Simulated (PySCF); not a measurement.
C5H4F2.
Atom-mapped SMILES: `[CH:1]#[C:2]/[C:3](=[CH:4]/[F:5])[CH2:6][F:7]` (hydrogens: H8 on C1; H9 on C4; H10, H11 on C6)

Computed by this run: PySCF, PBE0-D3(BJ)/def2-SVP geometry optimisation, gas phase; density fitting, grid level 1; the optimiser is geomeTRIC in internal coordinates, started from a GFN2-xTB structure with every atom displaced at random (about 0.01 Å).

At the end of the run (lengths in Å): C4–F5 1.323, C1–H8 1.074, C4–H9 1.093, C1≡C2 1.213, C3=C4 1.342, C3–C6 1.503, C6–H10 1.103, C4–C3–C6 121.7°, C3–C4–F5 122.1°, C1–C2–C3 178.2°, C2–C3–C6 118.5°, C2–C3–C4–F5 180°, C2–C3–C6–F7 59°.

Question: These geometries were met on the way; a selection of coordinates is given. Order them by energy above the end point, lowest first.
A. C4–F5 1.370, C1–H8 1.032, C4–H9 1.057, C1≡C2 1.233, C3=C4 1.329, C3–C6 1.491, C6–H10 1.092, C4–C3–C6 125.3°, C3–C4–F5 118.9°, C1–C2–C3 175.7°, C2–C3–C6 116.7°, C2–C3–C4–F5 180°, C2–C3–C6–F7 57°
B. C4–F5 1.325, C1–H8 1.073, C4–H9 1.092, C1≡C2 1.213, C3=C4 1.344, C3–C6 1.503, C6–H10 1.104, C4–C3–C6 121.2°, C3–C4–F5 122.6°, C1–C2–C3 178.2°, C2–C3–C6 118.0°, C2–C3–C4–F5 180°, C2–C3–C6–F7 58°
C. C4–F5 1.325, C1–H8 1.079, C4–H9 1.097, C1≡C2 1.213, C3=C4 1.340, C3–C6 1.502, C6–H10 1.103, C4–C3–C6 122.2°, C3–C4–F5 123.3°, C1–C2–C3 175.2°, C2–C3–C6 119.9°, C2–C3–C4–F5 180°, C2–C3–C6–F7 58°

Answer: B (0.008 eV), C (0.023 eV), A (0.174 eV).

```tsv
step	E above end (eV)	rms distance from the end, all atoms (Å)	largest force (eV/Å)	rms shift of all bonds from the end (Å)
3	0.008	0.016	0.340	0.001
1	0.023	0.070	0.517	0.002
0	0.174	0.045	4.018	0.025
```

Rows stand in the order of the answer.

Timing: the PBE0-D3(BJ)/def2-SVP geometry optimisation behind this (11 atoms in its input) took 47 s of wall time on one thread of Arm Neoverse V1, with a peak memory of 0.51 GiB. The host was shared with other jobs, which can slow a run.
